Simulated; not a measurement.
Reactions of CH$_{7}$AlSeSi (`[AlH2][CH2][SiH2][SeH]`).

Computed with an electronic-structure code on PBE0-D4/def2-TZVP structures; ΔE is electronic, products minus reactants. CCSD(T)/CBS adds triple-zeta CCSD(T) − MP2 to the extrapolated MP2 energy (def2 sets, frozen cores). This one scheme is used for every species. Functionals use def2-TZVPP. B3LYP here is the variant with VWN-RPA as its local correlation; programs differ in this. For Ge, Se outer-core shells are correlated without core-valence functions, which leaves a few kJ/mol of doubt a bond. Scalar relativity is left out up to krypton. One conformer a species, not always the lowest. Close contacts that the SMILES don't draw, and that count in the energies: Se···Al 2.70 Å in `[AlH2][CH2][SiH2][SeH]`; Cl···Al 2.53 Å in `[AlH2][CH2]C(Cl)Cl`.

| reaction | CCSD(T)/CBS(def2) (kcal/mol) |
| --- | --- |
| `[AlH2][CH2][SiH2][SeH]` + `N[SiH3]` → `[SiH3]N[SiH2][SeH]` + `[CH3][AlH2]` | ? |
| `[AlH2][CH2][SiH2][SeH]` + NH₃ → `N[SiH2][SeH]` + `[CH3][AlH2]` | 0.0 |
| `[AlH2][CH2][SiH2][SeH]` + `CCC(Cl)Cl` → `CC[SiH2][SeH]` + `[AlH2][CH2]C(Cl)Cl` | 11.1 |
| `[AlH2][CH2][SiH2][SeH]` + CH₃OH → `OC[SeH]` + `[AlH2][CH2][SiH3]` | 33.5 |
| `[AlH2][CH2][SiH2][SeH]` + CH₃OH → `CO[SiH2][SeH]` + `[CH3][AlH2]` | ? |
| `[AlH2][CH2][SiH2][SeH]` + `C[BH][GeH3]` → `C[B]([GeH3])[SeH]` + `[AlH2][CH2][SiH3]` | 0.6 |
| `[AlH2][CH2][SiH2][SeH]` + H₂S → `SC[SiH2][SeH]` + `[AlH3]` | 27.4 |
| `[AlH2][CH2][SiH2][SeH]` + `C[SiH](F)S` → `C[SiH](S)[SeH]` + `F[SiH2][CH2][AlH2]` | 9.3 |
| `[AlH2][CH2][SiH2][SeH]` + `C=C(S)S` → `C=[C]([AlH2])S` + `SC[SiH2][SeH]` | ? |
| `[AlH2][CH2][SiH2][SeH]` + `N=C(N)F` → `F[SiH2][CH2][AlH2]` + `N=C(N)[SeH]` | -10.3 |

(1) Fill in the missing values. (An estimate is asked.)

Largest T1 diagnostic: 0.013, for `N=C(N)F`.

## Answers

(1) The program gave: `[AlH2][CH2][SiH2][SeH]` + `N[SiH3]` → `[SiH3]N[SiH2][SeH]` + `[CH3][AlH2]`: -3.3 kcal/mol; `[AlH2][CH2][SiH2][SeH]` + CH₃OH → `CO[SiH2][SeH]` + `[CH3][AlH2]`: -9.4 kcal/mol; `[AlH2][CH2][SiH2][SeH]` + `C=C(S)S` → `C=[C]([AlH2])S` + `SC[SiH2][SeH]`: +12.0 kcal/mol.

Wall-clock times of runs on species here (3 to 12 atoms): PBE0-D4/def2-TZVPP single point (25 runs), 0.25 to 4.4 s each; PBE0-D4/def2-TZVP relaxation (25 runs), 0.6 to 92 s each; CCSD(T)/def2-TZVPP single point (25 runs), 0.3 s to 5.5 min each; PBE0-D4/def2-TZVP vibrational analysis (20 runs), 2.9 s to 3.2 min each. They ran on 2 to 4 threads of various AMD EPYC, Arm Neoverse and Intel Xeon processors (where recorded). Some hosts were shared, and the program was a development build.
